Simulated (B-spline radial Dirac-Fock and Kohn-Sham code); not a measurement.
## Form factor and incoherent scattering function of Md⁷⁵⁺

System: Md⁷⁵⁺ in the configuration [Ar] 3d8.

The computed values come from an atomic code on a B-spline grid: relativistic Hartree-Fock (Dirac-Fock) wave functions, averaged over the configuration. f₀ is the Fourier transform of the spherical electron density, S the Waller-Hartree incoherent function, and s = sin θ/λ. The electron scattering factor follows from the Mott-Bethe formula f_e = 0.023934 Å⁻¹·(Z − f₀)/s².

```tsv
s (Å⁻¹)	f₀	S	f_e (Å)
0	26.000	0.000	–
0.05	25.994	0.005	718.073
0.1	25.978	0.020	179.558
0.15	25.950	0.044	79.833
0.2	25.912	0.078	44.929
0.25	25.862	0.122	28.774
0.3	25.802	0.175	19.998
0.35	25.731	0.237	14.706
0.4	25.649	0.309	11.272
0.45	25.557	0.390	8.917
0.5	25.454	0.480	7.232
0.6	25.219	0.685	5.038
0.7	24.945	0.923	3.715
0.8	24.634	1.191	2.856
0.9	24.288	1.488	2.267
1	23.910	1.811	1.845
1.1	23.501	2.158	1.533
1.2	23.065	2.525	1.295
1.4	22.119	3.310	0.963
1.6	21.097	4.146	0.747
1.8	20.019	5.012	0.598
2	18.910	5.891	0.491
2.5	16.129	8.049	0.325
3	13.545	10.035	0.233
3.5	11.327	11.789	0.175
4	9.542	13.309	0.137
5	7.168	15.764	0.090
6	5.895	17.632	0.063
```

f₀ starts at the number of electrons, 26, and has fallen to half at s ≈ 3.12 Å⁻¹. The sum of ⟨r²⟩ over the electrons is 0.3005 bohr². For an ion f_e diverges as s goes to zero, because of the net charge.
